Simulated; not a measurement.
Relaxing a trial structure of CH7N2Sc

The starting geometry of this gas-phase singlet was optimised with GFN2-xTB.

```
atom    x (Å)    y (Å)    z (Å)
   C   1.0680  -0.7841  -2.0748
   N   0.4651  -0.8976   2.0154
   N  -1.1545   1.2623   0.0691
  Sc   0.6043  -0.6759  -0.0429
   H  -1.0481   1.8499  -0.7538
   H  -1.0307   1.8555   0.8854
   H  -2.1177   0.9389   0.0806
   H   0.9872  -1.5534   2.6046
   H  -0.1375  -0.4068   2.6821
   H   0.5899  -0.1577  -2.8482
   H   1.7741  -1.4311  -2.6174
```

Predict what becomes of its bonds when it is optimised with PBE0-D4/def2-SVP.

A new bond forms, giving a structure with H5 bridging N3 and Sc4, H10 bridging C1 and Sc4, given below by its coordinates. Distances that change by over a tenth: N3–Sc4 (2.62 → 2.32 Å), Sc4–H10 (2.85 → 2.27 Å). Contacts that close: Sc4–H5 (3.10 → 2.35 Å).

The energy falls by 1.00 eV over 24 steps:

```json
{"step": "1", "E − E(last) (eV)": "1.001"}
{"step": "4", "E − E(last) (eV)": "0.255"}
{"step": "6", "E − E(last) (eV)": "0.143"}
{"step": "9", "E − E(last) (eV)": "0.088"}
{"step": "11", "E − E(last) (eV)": "0.048"}
{"step": "14", "E − E(last) (eV)": "0.007"}
{"step": "16", "E − E(last) (eV)": "0.001"}
{"step": "19", "E − E(last) (eV)": "0.000"}
{"step": "21", "E − E(last) (eV)": "0.000"}
{"step": "24", "E − E(last) (eV)": "0.000"}
```

Final geometry (Å):

```csv
atom,x (Å),y (Å),z (Å)
C,0.8349,-0.6847,-1.4757
N,0.5837,-1.0789,1.9153
N,-1.1977,1.2857,-0.1818
Sc,-0.2406,-0.8021,0.1231
H,-0.3377,1.3767,-0.7611
H,-1.1637,1.9622,0.5797
H,-1.9875,1.5206,-0.7799
H,1.5689,-1.3460,1.9446
H,0.2899,-0.9555,2.8815
H,-0.0814,-0.5903,-2.1339
H,1.7311,-0.6878,-2.1120
```

Frequencies at the end are all real (lowest 67 cm⁻¹). Run with an electronic-structure code, 71 s on 2 threads of Arm Neoverse V1 (shared host).
